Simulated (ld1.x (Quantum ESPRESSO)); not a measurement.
# Scattering properties, ultrasoft potential for zinc (Zn)

Zn, ultrasoft, made with ld1.x (Quantum ESPRESSO) 7.5 (PBE, scalar-relativistic). Core [Ne], reference 3s2 3p6 3d10 4s2 4p0. Waves: 3s (bound): rcut 0.95, rcutus 1.10 bohr; 4s (bound): rcut 0.95, rcutus 1.10 bohr; 3p (bound): rcut 1.30, rcutus 1.45 bohr; 4p (bound, empty): rcut 1.30, rcutus 1.45 bohr; 3d (bound): rcut 1.15, rcutus 1.30 bohr; 3d channel at 0.85 Ry: rcut 1.15, rcutus 1.30 bohr. Local part: all-electron potential smoothed inside 1.10 bohr (lloc = -1). Core correction: a·sin(br)/r model core inside 0.55 bohr. Augmentation charge: built from norm-conserving waves at rcut, not smoothed further.

The phase is arctan(r·u′/u) with u = r·R(r), unwrapped; energies in Ry, scanned from -11 to 5 Ry. A pole is an energy at which the radial function vanishes at the test radius. The pseudo phase is shifted by a multiple of π to meet the all-electron one at the reference energy, and phase errors are pseudo minus all-electron; the curves can meet again beyond the range given. Levels narrower than the energy grid can be missing from the lists of poles. n/a: not evaluated, since a narrow level or a reset projector energy made the automatic matching unsafe.

```tsv
channel	radius (bohr)	reference energy (Ry)	poles, all-electron	poles, pseudo	unbroken range about the reference energy with phases within 0.05 rad	phase error 1 Ry above the reference energy (rad)
s	1.60	-0.44	-9.35	-9.52, -5.29	not even at the reference energy	+0.657
p	1.60	-0.08	-5.88	-10.54, -6.03	not even at the reference energy	+0.438
d	1.60	-0.75	-0.10	-0.18	n/a	n/a
```

A Bessel basis up to 400 Ry misses an occupied level by 3.32 Ry, so cutoffs and ghosts were not judged. Its overlap operator is not positive definite in a basis up to 400 Ry (lowest eigenvalue p -1.05), so the file is unfit for use: the generalised eigenproblem breaks down once the basis is large enough, and its test numbers describe a broken file. The potential misses its own reference levels by up to 2.3 eV, so it is not fit for use.

Phases in the d channel:

```json
{"E (Ry)": "-11.00", "all-electron": "1.385", "pseudo": "1.389"}
{"E (Ry)": "-10.76", "all-electron": "1.383", "pseudo": "1.388"}
{"E (Ry)": "-10.52", "all-electron": "1.381", "pseudo": "1.386"}
{"E (Ry)": "-10.28", "all-electron": "1.379", "pseudo": "1.384"}
{"E (Ry)": "-10.04", "all-electron": "1.377", "pseudo": "1.382"}
{"E (Ry)": "-9.80", "all-electron": "1.375", "pseudo": "1.380"}
{"E (Ry)": "-9.56", "all-electron": "1.372", "pseudo": "1.378"}
{"E (Ry)": "-9.32", "all-electron": "1.370", "pseudo": "1.375"}
{"E (Ry)": "-9.08", "all-electron": "1.367", "pseudo": "1.373"}
{"E (Ry)": "-8.84", "all-electron": "1.364", "pseudo": "1.371"}
{"E (Ry)": "-8.60", "all-electron": "1.362", "pseudo": "1.368"}
{"E (Ry)": "-8.36", "all-electron": "1.359", "pseudo": "1.365"}
{"E (Ry)": "-8.12", "all-electron": "1.355", "pseudo": "1.363"}
{"E (Ry)": "-7.88", "all-electron": "1.352", "pseudo": "1.360"}
{"E (Ry)": "-7.64", "all-electron": "1.349", "pseudo": "1.357"}
{"E (Ry)": "-7.40", "all-electron": "1.345", "pseudo": "1.354"}
{"E (Ry)": "-7.16", "all-electron": "1.342", "pseudo": "1.351"}
{"E (Ry)": "-6.92", "all-electron": "1.338", "pseudo": "1.347"}
{"E (Ry)": "-6.68", "all-electron": "1.333", "pseudo": "1.343"}
{"E (Ry)": "-6.44", "all-electron": "1.329", "pseudo": "1.339"}
{"E (Ry)": "-6.20", "all-electron": "1.324", "pseudo": "1.335"}
{"E (Ry)": "-5.96", "all-electron": "1.319", "pseudo": "1.331"}
{"E (Ry)": "-5.72", "all-electron": "1.314", "pseudo": "1.326"}
{"E (Ry)": "-5.48", "all-electron": "1.308", "pseudo": "1.321"}
{"E (Ry)": "-5.24", "all-electron": "1.302", "pseudo": "1.315"}
{"E (Ry)": "-5.00", "all-electron": "1.295", "pseudo": "1.309"}
{"E (Ry)": "-4.76", "all-electron": "1.288", "pseudo": "1.302"}
{"E (Ry)": "-4.52", "all-electron": "1.279", "pseudo": "1.295"}
{"E (Ry)": "-4.28", "all-electron": "1.270", "pseudo": "1.287"}
{"E (Ry)": "-4.04", "all-electron": "1.260", "pseudo": "1.278"}
{"E (Ry)": "-3.80", "all-electron": "1.249", "pseudo": "1.267"}
{"E (Ry)": "-3.56", "all-electron": "1.236", "pseudo": "1.255"}
{"E (Ry)": "-3.32", "all-electron": "1.221", "pseudo": "1.240"}
{"E (Ry)": "-3.08", "all-electron": "1.203", "pseudo": "1.222"}
{"E (Ry)": "-2.84", "all-electron": "1.181", "pseudo": "1.200"}
{"E (Ry)": "-2.60", "all-electron": "1.154", "pseudo": "1.172"}
{"E (Ry)": "-2.36", "all-electron": "1.119", "pseudo": "1.134"}
{"E (Ry)": "-2.12", "all-electron": "1.072", "pseudo": "1.079"}
{"E (Ry)": "-1.88", "all-electron": "1.004", "pseudo": "0.993"}
{"E (Ry)": "-1.64", "all-electron": "0.894", "pseudo": "0.836"}
{"E (Ry)": "-1.40", "all-electron": "0.691", "pseudo": "0.496"}
{"E (Ry)": "-1.16", "all-electron": "0.252", "pseudo": "-0.261"}
{"E (Ry)": "-0.92", "all-electron": "-0.538", "pseudo": "-0.999"}
{"E (Ry)": "-0.68", "all-electron": "-1.124", "pseudo": "-1.325"}
{"E (Ry)": "-0.44", "all-electron": "-1.393", "pseudo": "-1.478"}
{"E (Ry)": "-0.20", "all-electron": "-1.532", "pseudo": "-1.565"}
{"E (Ry)": "0.04", "all-electron": "-1.616", "pseudo": "-1.625"}
{"E (Ry)": "0.28", "all-electron": "-1.675", "pseudo": "-4.713"}
{"E (Ry)": "0.52", "all-electron": "-1.720", "pseudo": "-4.818"}
{"E (Ry)": "0.76", "all-electron": "-1.756", "pseudo": "-4.845"}
{"E (Ry)": "1.00", "all-electron": "-1.788", "pseudo": "-4.867"}
{"E (Ry)": "1.24", "all-electron": "-1.818", "pseudo": "-4.885"}
{"E (Ry)": "1.48", "all-electron": "-1.846", "pseudo": "-4.900"}
{"E (Ry)": "1.72", "all-electron": "-1.874", "pseudo": "-4.915"}
{"E (Ry)": "1.96", "all-electron": "-1.902", "pseudo": "-4.928"}
{"E (Ry)": "2.20", "all-electron": "-1.932", "pseudo": "-4.941"}
{"E (Ry)": "2.44", "all-electron": "-1.964", "pseudo": "-4.953"}
{"E (Ry)": "2.68", "all-electron": "-1.999", "pseudo": "-4.965"}
{"E (Ry)": "2.92", "all-electron": "-2.038", "pseudo": "-4.977"}
{"E (Ry)": "3.16", "all-electron": "-2.083", "pseudo": "-4.989"}
{"E (Ry)": "3.40", "all-electron": "-2.134", "pseudo": "-5.001"}
{"E (Ry)": "3.64", "all-electron": "-2.195", "pseudo": "-5.013"}
{"E (Ry)": "3.88", "all-electron": "-2.268", "pseudo": "-5.026"}
{"E (Ry)": "4.12", "all-electron": "-2.356", "pseudo": "-5.039"}
{"E (Ry)": "4.36", "all-electron": "-2.464", "pseudo": "-5.053"}
{"E (Ry)": "4.60", "all-electron": "-2.597", "pseudo": "-5.067"}
{"E (Ry)": "4.84", "all-electron": "-2.759", "pseudo": "-5.082"}
```

Run time: the calculation behind this needed 2.5 s on one thread (processor not recorded).
